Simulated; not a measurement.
Results of a calculation; reference values are marked as such.
Neutral copernicium, configuration [Rn] 5f14 6d10 7s2 (a chosen configuration; the ground configuration is not known). Level of theory: non-relativistic Kohn-Sham, exchange-only LDA, spin-polarised, spherical densities, point nucleus; relativity is left out, which matters for an element this heavy (a radial shooting solver on a logarithmic mesh with Libxc functionals).

Normalised radial functions P(r) = r R(r), r in bohr:

r              6s       6p       7s
0.001004   0.0481   0.0016   0.0138
0.001382   0.0634   0.0030   0.0182
0.001903   0.0821   0.0055   0.0236
0.002621   0.1036   0.0099   0.0297
0.003638   0.1266   0.0181   0.0363
0.005011   0.1452   0.0317   0.0417
0.0069     0.1520   0.0539   0.0436
0.009502   0.1347   0.0876   0.0386
0.01319    0.0775   0.1349   0.0222
0.01817   -0.0235   0.1865  -0.0068
0.02502   -0.1503   0.2210  -0.0431
0.03445   -0.2390   0.1963  -0.0685
0.04782   -0.1864   0.0635  -0.0534
0.06586    0.0504  -0.1539   0.0146
0.0907     0.3083  -0.3037   0.0885
0.1249     0.2423  -0.1593   0.0689
0.1734    -0.2288   0.2564  -0.0666
0.2388    -0.4445   0.3942  -0.1261
0.3288     0.1103  -0.1053   0.0366
0.4528     0.6484  -0.5924   0.1827
0.6286     0.0862  -0.1567  -0.0014
0.8657    -0.9003   0.7482  -0.2621
1.192     -1.1007   1.0734  -0.1698
1.642     -0.6146   0.7154   0.2221
2.279     -0.1761   0.2642   0.5499
3.139     -0.0263   0.0563   0.5962
4.322     -0.0017   0.0061   0.4306
5.952     0.0000   0.0003   0.2141
8.263     0.0000   0.0000   0.0669
11.38     0.0000   0.0000   0.0125

6s: eigenvalue -77.485 eV, 5 radial nodes at r = 0.0170, 0.0623, 0.150, 0.314, 0.646 bohr, <r> = 1.16 bohr, 90 % of the charge inside 1.64 bohr. 6p: eigenvalue -51.402 eV, 4 radial nodes at r = 0.0529, 0.143, 0.313, 0.665 bohr, <r> = 1.26 bohr, 90 % of the charge inside 1.80 bohr. 7s: eigenvalue -4.171 eV, 6 radial nodes at r = 0.0170, 0.0623, 0.150, 0.312, 0.628, 1.39 bohr, <r> = 3.44 bohr, 90 % of the charge inside 5.15 bohr.

Run time: the calculation behind this took 0.38 s on one thread (processor not recorded).
